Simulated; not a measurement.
Input:

Input:
```yaml
crystal:
  periodic: [false, false, false]
  atoms:
    - {symbol: Se, position_ang: [0.02480627, 0.03592155, 0.57304979]}
    - {symbol: I, position_ang: [1.25329058, -2.36499159, -0.09087859]}
    - {symbol: I, position_ang: [-1.26920403, 2.34194758, -0.27673826]}
basis:
  gaussian:
    orbitals: STO-3G
total_charge: -1
magnetization: {spin_polarized: true, initial_magnetization: 1}
correlation: {method: ccsd_t, electrons: outside_noble_gas}
```

Task: What final total energy does it print?

Result: -16074.93577 Eh (CCSD(T)/STO-3G). The basis has 72 functions.
